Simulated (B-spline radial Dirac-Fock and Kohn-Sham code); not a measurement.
Calculated with a radial finite-basis atomic code, using Dirac-Fock (average of configuration) total-energy differences with a finite nucleus, the Breit interaction including its frequency dependence, and self-energy and vacuum-polarisation corrections. Free atoms and ions in their tabulated ground configurations, energies from the vacuum level.

Question: Order these levels by binding energy, lowest first.
A. Ra³⁺ 3p1/2
B. Db³⁺ 4s
C. Cf⁵⁺ 3d5/2
D. Ba⁺ 2p3/2
E. Pd⁷⁺ 2p1/2
F. Hg³⁺ 3d3/2

Answer: B (2390.6 eV), F (2430.6 eV), E (3471.7 eV), C (4326.4 eV), A (4523.9 eV), D (5262.5 eV).

Question: Order these levels by binding energy, lowest first.
A. Lr⁺ 5f7/2
B. Th³⁺ 5f
C. Pm³⁺ 5p1/2
D. Ta³⁺ 5d
E. As⁺ 4s
F. Hg²⁺ 5d3/2

Answer: A (23.28 eV), B (26.56 eV), E (27.26 eV), D (33.99 eV), F (34.86 eV), C (56.85 eV).
